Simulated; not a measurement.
Correlation energies of `NC1=C[SiH]1[SiH3]` by basis set

| atom | x (Å) | y (Å) | z (Å) |
| --- | --- | --- | --- |
| N1 | 1.7800 | 0.9293 | 1.3760 |
| C2 | 1.1620 | 0.0588 | 0.5542 |
| C3 | 0.9461 | -1.2587 | 0.4420 |
| Si4 | 0.1172 | -0.3540 | -0.8780 |
| Si5 | -2.1783 | 0.0790 | -0.8451 |
| H6 | 2.4340 | 0.5868 | 2.0606 |
| H7 | 1.9076 | 1.8772 | 1.0745 |
| H8 | 1.2192 | -2.1582 | 0.9761 |
| H9 | 0.6930 | -0.2834 | -2.2540 |
| H10 | -2.4943 | 1.3748 | -1.5100 |
| H11 | -2.9340 | -0.9877 | -1.5598 |
| H12 | -2.6524 | 0.1361 | 0.5635 |

Total charge 0; spin multiplicity 1. Geometry: relaxed with PBE0-D4/def2-TZVP. It is one conformer, not always the lowest. Frozen core, restricted reference. CBS rows extrapolate triple and quadruple zeta; past MP2 they add the triple-zeta difference.

| basis | HF (Eh) | MP2 corr. |
| --- | --- | --- |
| def2-TZVPP | -712.12673 | -0.76930 |
| def2-QZVPP | -712.15058 | -0.82244 |

(1) Estimate the CCSD correlation energy and the (T) correction in each basis where they were run (hartree).

## Answers

(1) 
| basis | CCSD corr. | (T) |
| --- | --- | --- |
| def2-TZVPP | -0.81890 | -0.03762 |
| CBS(def2) | -0.91141 | as TZ |

Wall times of runs on this molecule (12 atoms): PBE0-D4/def2-TZVPP single point, 3.5 s; MP2/def2-QZVPP single point, 26 s; PBE0-D4/def2-TZVP relaxation, 32 s. They ran on 4 threads of Arm Neoverse V1. The hosts were shared, and the program was a development build.
